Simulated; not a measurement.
Reactions of `BS[CH2][GeH3]`.

Program: an electronic-structure code. Geometries: PBE0-D4/def2-TZVP. ΔE: electronic, gas phase. CBS: MP2 limit from def2 TZ/QZ plus the TZ coupled-cluster correction, frozen cores. This one scheme is used for every species. DFT in def2-TZVPP. For Ge outer-core shells are correlated without core-valence functions, which leaves a few kJ/mol of doubt a bond. Scalar relativity is left out up to krypton. Each species was taken in one conformer, which may not be the lowest.

```csv
reaction,B2PLYP (eV),r2SCAN-D4 (eV),PBE0-D4 (eV),CCSD(T)/CBS(def2) (eV)
`BS[CH2][GeH3]` + `OC(O)O` → `BOC(O)O` + `S[CH2][GeH3]`,-0.35,-0.26,-0.24,-0.30
`BS[CH2][GeH3]` + `[CH3][AlH2]` → `[AlH2][CH2][GeH3]` + `BSC`,-0.13,-0.13,-0.13,-0.13
`BS[CH2][GeH3]` + `C#CCO` → `C#C[CH](O)[GeH3]` + `BSC`,0.05,0.02,0.05,0.09
`BS[CH2][GeH3]` + `N=C=N` → `BN=C=N` + `S[CH2][GeH3]`,-0.14,-0.07,-0.08,-0.06
`BS[CH2][GeH3]` + `FC1O[SiH2]1` → `F[C@H]1O[Si@H]1[GeH3]` + `BSC`,-0.40,-0.46,-0.48,-0.36
`BS[CH2][GeH3]` + `C[SiH](N)O` → `B[Si](C)(N)O` + `S[CH2][GeH3]`,1.47,1.50,1.44,1.44
`BS[CH2][GeH3]` + `N=C=C[SiH3]` → `N=C=C[SiH2][GeH3]` + `BSC`,-0.35,-0.41,-0.43,-0.32
`BS[CH2][GeH3]` + `C=CCN[SiH3]` → `BN([SiH3])CC=C` + `S[CH2][GeH3]`,-0.37,-0.32,-0.34,-0.40
`BS[CH2][GeH3]` + NH₃ → `BSCN` + GeH₄,0.60,0.61,0.60,0.69
`BS[CH2][GeH3]` + `[SiH3][SiH2]S` → `[SiH3][SiH2][S][GeH3]` + `BSC`,-0.71,-0.74,-0.75,-0.68
```

Largest T1 diagnostic: 0.017, for `N=C=N`.

Wall times of runs on species here (4 to 16 atoms): PBE0-D4/def2-TZVPP single point (24 runs), 0.46 to 5.5 s each; PBE0-D4/def2-TZVP vibrational analysis (19 runs), 7.5 s to 4.2 min each. They ran on 2 to 4 threads of various AMD EPYC, Arm Neoverse and Intel Xeon processors (where recorded). Some hosts were shared, and the program was a development build.
